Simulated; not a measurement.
Values are calculated unless marked as measured or tabulated.
Exchange energies: the exact (Fock) value of the Kohn-Sham orbitals and density-functional approximations, in hartree. Species: Li [He] 2s1; N4+ [He] 2s1; Cs+ [Xe]; B2+ [He] 2s1. Code: a radial shooting solver on a logarithmic mesh with Libxc functionals. Model: non-relativistic Kohn-Sham, PBE, spin-polarised, spherical densities, point nucleus. Every spin shell is full or empty, so the densities are truly spherical. Functionals are evaluated on that one density, not self-consistently.

functional        Li       N4+       Cs+       B2+
exact       -1.77080  -4.66478  -183.955  -3.21950
LDA          -1.5315   -4.0450   -175.32   -2.7897
PBE          -1.7513   -4.6041   -183.15   -3.1793
revPBE       -1.7760   -4.6655   -183.38   -3.2223
RPBE         -1.7816   -4.6787   -183.47   -3.2317
PW86         -1.7830   -4.6846   -183.49   -3.2354
WC           -1.7143   -4.5101   -182.41   -3.1136
AM05         -1.5857   -4.1808   -175.88   -2.8846
TPSS         -1.7792   -4.6818   -183.34   -3.2319
revTPSS      -1.7771   -4.6757   -182.22   -3.2278
SCAN         -1.7737   -4.6587   -184.21   -3.2176

Run times: 4 timed runs behind this needed 0.07 to 0.2 s of wall time each, on one thread (processor not recorded).
